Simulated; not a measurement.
Results at the PBE0-D4/def2-TZVP geometry: LUMO energy (PBE0/def2-TZVPP) -1.55 eV; LUMO energy (B3LYP/def2-TZVPP) -1.80 eV; HOMO energy (PBE0/def2-TZVPP) -7.94 eV.

Each molecule was computed in one conformer, which needn't be the lowest.

(1) Which molecule gave them?
A. `C=C=C(C)S`
B. `[F][GeH2]/[N]=C/[SiH3]`
C. `B/C=C/B`
D. `C=NB(F)Cl`

Results:

(1) D. The others give `[F][GeH2]/[N]=C/[SiH3]`: -1.41, -1.62, -7.07; `C=C=C(C)S`: -0.27, -0.48, -6.30; `B/C=C/B`: -3.10, -3.28, -8.57.

B3LYP here is the variant with VWN-RPA as its local correlation; programs differ in this.

Wall times of runs on species here: PBE0-D4/def2-TZVP vibrational analysis (2 runs), 99 s to 2 min each. They ran on 2 threads of Arm Neoverse V1 or Arm Neoverse V2. Shared hosts; development build.
